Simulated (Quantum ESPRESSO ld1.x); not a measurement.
ld1.x (Quantum ESPRESSO 7.5) input

```
 &input
    zed=91.0,
    iswitch=1,
    rel=1,
    dft='PBESOL',
    config='[Hg] 5f1 6p5.5 6f0.5 7s0 6d0 7p0 7f0',
    verbosity='high',
    prefix='ld1',
    max_out_wfc=37,
    file_charge='ld1.rho',
 /
```

Command: `OMP_NUM_THREADS=1 ld1.x < ld1.in > ld1.out`

It prints:

```
     Program LD1 v.7.5 starts

     --------------------------- All-electron run ----------------------------

     scalar relativistic calculation

     atomic number is 91.00
     dft =PBESOL   lsd =0 sic =0 latt =0  beta=0.20 tr2=1.0E-14
     Exchange-correlation= PBESOL
                           (   1   4  10   8   0   0   0)
     mesh =2141 r(mesh) = 100.39782 a.u. xmin = -8.00 dx = 0.00800
     1 Ry =  13.60569312 eV, c = 137.03599908

     n l     nl                  e(Ry)          e(Ha)          e(eV)
     1 0     1S 1( 2.00)   -8309.736711454   -4154.868355727-113059.7276289
     2 0     2S 1( 2.00)   -1549.711113970    -774.855556985 -21084.8938460
     2 1     2P 1( 6.00)   -1292.093422747    -646.046711374 -17579.8265961
     3 0     3S 1( 2.00)    -392.046285273    -196.023142637  -5334.0614474
     3 1     3P 1( 6.00)    -320.372138135    -160.186069067  -4358.8849966
     4 0     4S 1( 2.00)    -101.407956641     -50.703978321  -1379.7255383
     4 1     4P 1( 6.00)     -77.994790753     -38.997395377  -1061.1731882
     3 2     3D 1(10.00)    -257.322635973    -128.661317987  -3501.0528187
     5 0     5S 1( 2.00)     -24.703827232     -12.351913616   -336.1126923
     5 1     5P 1( 6.00)     -17.504817676      -8.752408838   -238.1651775
     4 2     4D 1(10.00)     -54.138526714     -27.069263357   -736.5921806
     6 0     6S 1( 2.00)      -6.200019799      -3.100009899    -84.3555667
     5 2     5D 1(10.00)      -9.851245569      -4.925622784   -134.0330241
     4 3     4F 1(14.00)     -28.716817902     -14.358408951   -390.7122118
     5 3     5F 1( 1.00)      -3.009963429      -1.504981714    -40.9526387
     6 1     6P 1( 5.50)      -4.356028394      -2.178014197    -59.2667856
     6 3     6F 1( 0.50)      -1.209617975      -0.604808988    -16.4576910
     7 0     7S 1( 0.00)      -2.293361160      -1.146680580    -31.2027682
     6 2     6D 1( 0.00)      -2.503629859      -1.251814930    -34.0636196
     7 1     7P 1( 0.00)      -1.780367467      -0.890183733    -24.2231334
     7 3     7F 1( 0.00)      -0.731283486      -0.365641743     -9.9496187

     final scf error:  1.2E-15 reached in  31 iterations

     Etot =  -54391.936214 Ry,  -27195.968107 Ha, -740039.992494 eV

     Ekin =   63758.121472 Ry,   31879.060736 Ha,  867473.434848 eV
     Encl = -137263.400119 Ry,  -68631.700060 Ha,-1867563.699040 eV
     Eh   =   20022.613322 Ry,   10011.306661 Ha,  272421.532386 eV
     Exc  =    -909.270890 Ry,    -454.635445 Ha,  -12371.260689 eV

     normalization and overlap integrals

     s(1S/1S) =  1.000000  <r> =   0.0139  <r2> =    0.0003  r(max) =   0.0083
     s(1S/2S) = -0.052749
     s(1S/3S) = -0.023069
     s(1S/4S) = -0.011696
     s(1S/5S) = -0.005836
     s(1S/6S) = -0.002686
     s(1S/7S) = -0.001308
     s(2S/2S) =  1.000000  <r> =   0.0582  <r2> =    0.0040  r(max) =   0.0491
     s(2S/3S) = -0.015168
     s(2S/4S) = -0.007311
     s(2S/5S) = -0.003605
     s(2S/6S) = -0.001654
     s(2S/7S) = -0.000805
     s(2P/2P) =  1.000000  <r> =   0.0541  <r2> =    0.0036  r(max) =   0.0418
     s(2P/3P) = -0.011457
     s(2P/4P) = -0.005264
     s(2P/5P) = -0.002481
     s(2P/6P) = -0.001063
     s(2P/7P) = -0.000518
     s(3S/3S) =  1.000000  <r> =   0.1502  <r2> =    0.0259  r(max) =   0.1388
     s(3S/4S) = -0.005426
     s(3S/5S) = -0.002571
     s(3S/6S) = -0.001170
     s(3S/7S) = -0.000568
     s(3P/3P) =  1.000000  <r> =   0.1543  <r2> =    0.0276  r(max) =   0.1410
     s(3P/4P) = -0.004461
     s(3P/5P) = -0.002021
     s(3P/6P) = -0.000859
     s(3P/7P) = -0.000418
     s(4S/4S) =  1.000000  <r> =   0.3259  <r2> =    0.1198  r(max) =   0.3089
     s(4S/5S) = -0.001875
     s(4S/6S) = -0.000831
     s(4S/7S) = -0.000402
     s(4P/4P) =  1.000000  <r> =   0.3507  <r2> =    0.1396  r(max) =   0.3293
     s(4P/5P) = -0.001507
     s(4P/6P) = -0.000625
     s(4P/7P) = -0.000303
     s(3D/3D) =  1.000000  <r> =   0.1403  <r2> =    0.0230  r(max) =   0.1155
     s(3D/4D) = -0.003280
     s(3D/5D) = -0.001313
     s(3D/6D) = -0.000486
     s(5S/5S) =  1.000000  <r> =   0.6812  <r2> =    0.5184  r(max) =   0.6448
     s(5S/6S) = -0.000546
     s(5S/7S) = -0.000259
     s(5P/5P) =  1.000000  <r> =   0.7668  <r2> =    0.6595  r(max) =   0.7154
     s(5P/6P) = -0.000402
     s(5P/7P) = -0.000192
     s(4D/4D) =  1.000000  <r> =   0.3643  <r2> =    0.1527  r(max) =   0.3346
     s(4D/5D) = -0.001091
     s(4D/6D) = -0.000396
     s(6S/6S) =  1.000000  <r> =   1.4697  <r2> =    2.4026  r(max) =   1.3677
     s(6S/7S) = -0.000147
     s(5D/5D) =  1.000000  <r> =   0.9020  <r2> =    0.9231  r(max) =   0.8131
     s(5D/6D) = -0.000244
     s(4F/4F) =  1.000000  <r> =   0.3622  <r2> =    0.1538  r(max) =   0.2897
     s(4F/5F) = -0.000544
     s(4F/6F) = -0.000189
     s(4F/7F) = -0.000136
     s(5F/5F) =  1.000000  <r> =   1.3641  <r2> =    2.2018  r(max) =   1.0759
     s(5F/6F) = -0.000098
     s(5F/7F) = -0.000069
     s(6P/6P) =  1.000000  <r> =   1.7493  <r2> =    3.4103  r(max) =   1.6050
     s(6P/7P) = -0.000103
     s(6F/6F) =  1.000000  <r> =   4.1023  <r2> =   18.8952  r(max) =   3.7778
     s(6F/7F) = -0.000031
     s(7S/7S) =  1.000000  <r> =   3.0654  <r2> =   10.4135  r(max) =   2.9012
     s(6D/6D) =  1.000000  <r> =   2.3389  <r2> =    6.1381  r(max) =   2.0900
     s(7P/7P) =  1.000000  <r> =   3.6834  <r2> =   15.0219  r(max) =   3.5154
     s(7F/7F) =  1.000000  <r> =   7.1129  <r2> =   57.2816  r(max) =   7.3975

     ------------------------ End of All-electron run ------------------------
```

Run on one thread of a shared host, so times are rough (Intel(R) Xeon(R) Processor @ 2.60GHz): 0.88 s of CPU time, 1.1 s wall, 31 iterations on 2141 mesh points.
